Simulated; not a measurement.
Total energies of [RuCp2]+ (C₁₀H₁₀Ru⁺) from the program at PBE-D4/def2-TZVP, gas phase (1 Eh = 27.2114 eV = 2625.5 kJ/mol). The reference geometry is relaxed at r2SCAN-D4/def2-SVP.

```tsv
state	geometry	energy (Eh)
charge 1 doublet	reference	-481.47834
charge 2 triplet	reference	-481.00919
charge 0 singlet	reference	-481.74389
charge 1 quartet	relaxed at r2SCAN-D4/def2-SVP	-481.40987
```

In the def2 sets Ru takes a core potential; there is no spin–orbit coupling.

**Question.** Work out the vertical ionisation energy to the triplet.

**Answer.** E(charge 2 triplet) − E(charge 1 doublet) = -481.00919 − (-481.47834) = 0.46915 Eh = 12.77 eV. For comparison, −ε of the highest occupied level of the spin that leaves is 9.96 eV at this level, 2.81 eV less.

**Question.** Work out the vertical electron affinity, to the singlet.

**Answer.** E(charge 1 doublet) − E(charge 0 singlet) = -481.47834 − (-481.74389) = 0.26555 Eh = 7.23 eV.

**Question.** Give the fundamental gap IE − EA, the Mulliken electronegativity (IE + EA)/2 and the hardness (IE − EA)/2.

**Answer.** From the values in Eh: IE − EA = 0.46915 − 0.26555 = 0.20360 Eh = 5.54 eV; (IE + EA)/2 = 10.00 eV; (IE − EA)/2 = 2.77 eV.

**Question.** Which of the charge 1 states is lowest, and how far above it are the others?

**Answer.** The doublet. quartet: -481.40987 − (-481.47834) = 0.06847 Eh = 179.8 kJ/mol. A sextet, which d5 allows, wasn't run and may lie lower.

At PBE-D4/def2-TZVP the gap within one spin of the charge 1 doublet nearly closes, so an electron or hole may be smeared out by delocalisation error.

Timing: 4 timed runs behind this (PBE-D4/def2-TZVP single point; inputs of 21 atoms) took 7.5 to 35 s of wall time each, on 4 threads of Intel Xeon at 2.6 GHz. Launch command: `dft run in.yaml --threads 4 --pin off --events-out ev --progress --plain --max-ram 6963MiB`. The hosts were shared with other jobs. The program was a development build.
